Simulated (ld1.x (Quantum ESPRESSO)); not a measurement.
**Building the PAW potential for Ne (Z = 10) (PBE, non-relativistic).**

- Element: Ne (Z = 10)
- Generator: ld1.x (Quantum ESPRESSO) 7.5
- Type: PAW
- Functional: PBE
- Relativity: non-relativistic
- Frozen core: [He]
- Valence charge: 8
- Reference configuration: 2s2 2p4 (charge +2)
- Partial waves: 2s (bound): rcut 0.40, rcutus 0.45 bohr; 2s channel at -1.6 Ry: rcut 0.40, rcutus 0.45 bohr; 2p (bound): rcut 1.20, rcutus 1.60 bohr; 2p channel at -3.1 Ry: rcut 1.20, rcutus 1.60 bohr; 3d channel at 0.1 Ry: rcut 1.15, rcutus 1.60 bohr; 3d channel at 2.45 Ry: rcut 1.15, rcutus 1.60 bohr
- Local potential: all-electron potential smoothed inside 1.20 bohr (lloc = -2)
- Core correction: Bessel-smoothed model core inside 0.35 bohr
- Augmentation charge: BESSEL, radius 0.35 bohr

**Question.** Does the generator finish with these settings?

**Answer.** No. ld1.x (Quantum ESPRESSO) 7.5 stopped with "run_pseudo: Errors in PS-KS equation": the pseudo-atom solver did not find the valence states with the expected number of nodes, which is the usual sign of a ghost state. Before that it printed "Warning: n=1, l=0 expected 0 nodes, found 1".

Cost: the calculation behind this lasted 0.88 s of wall time on one thread (processor not recorded).
